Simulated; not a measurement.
Question: All-electron atom: Fr+ in [Hg] 6p5 7d1 (not the ground configuration). Method: scalar-relativistic Kohn-Sham, PBEsol, spin-polarised, spherical densities, finite nucleus; open shells are filled with parallel spins first (spin-orbit coupling, left out, can overturn this in heavy ions); Fermi nuclear charge, rms radius 5.6951 fm; computed with a radial shooting solver on a logarithmic mesh with Libxc functionals. Some entries of the table are withheld. Estimate them.

| orbital | occ. | eigenvalue (eV) | <1/r> (bohr^-1) |
|---|---|---|---|
| 1s up | 1 | -101288.0 | 111.3 |
| 1s down | 1 | -101287.9 | 111.3 |
| 2s up | 1 | -18542.35 | 26.20 |
| 2s down | 1 | -18542.34 | 26.20 |
| 2p up | 3 | -15686.20 | 22.50 |
| 2p down | 3 | -15686.18 | 22.50 |
| 3s up | 1 | -4583.395 | 9.694 |
| 3s down | 1 | -4583.377 | 9.694 |
| 3p up | 3 | -3778.009 | 8.637 |
| 3p down | 3 | -3777.988 | 8.637 |
| 3d up | 5 | -3016.311 | 8.064 |
| 3d down | 5 | -3016.291 | 8.064 |
| 4s up | 1 | -1117.958 | 4.207 |
| 4s down | 1 | -1117.928 | 4.207 |
| 4p up | 3 | -854.1913 | 3.747 |
| 4p down | 3 | -854.1596 | 3.747 |
| 4d up | 5 | -567.7914 | 3.380 |
| 4d down | 5 | -567.7560 | 3.380 |
| 4f up | 7 | -256.8214 | 3.019 |
| 4f down | 7 | -256.7830 | 3.019 |
| 5s up | 1 | -234.0576 | 1.842 |
| 5s down | 1 | -233.9752 | 1.842 |
| 5p up | 3 | -156.0196 | 1.590 |
| 5p down | 3 | -155.9372 | 1.590 |
| 5d up | 5 | (1) | 1.273 |
| 5d down | 5 | (2) | 1.275 |
| 6s up | 1 | -40.5492 | 0.7474 |
| 6s down | 1 | -39.9000 | 0.7505 |
| 6p up | 3 | -23.5940 | (3) |
| 6p down | 2 | -22.8469 | (4) |
| 7d up | 1 | -3.3280 | 0.1467 |

Answer: 
(1) 5d up eigenvalue (eV): -70.0847
(2) 5d down eigenvalue (eV): -69.9363
(3) 6p up <1/r> (bohr^-1): 0.5936
(4) 6p down <1/r> (bohr^-1): 0.5933

Run time: the calculation behind this needed 0.33 s of wall time on one thread (processor not recorded).
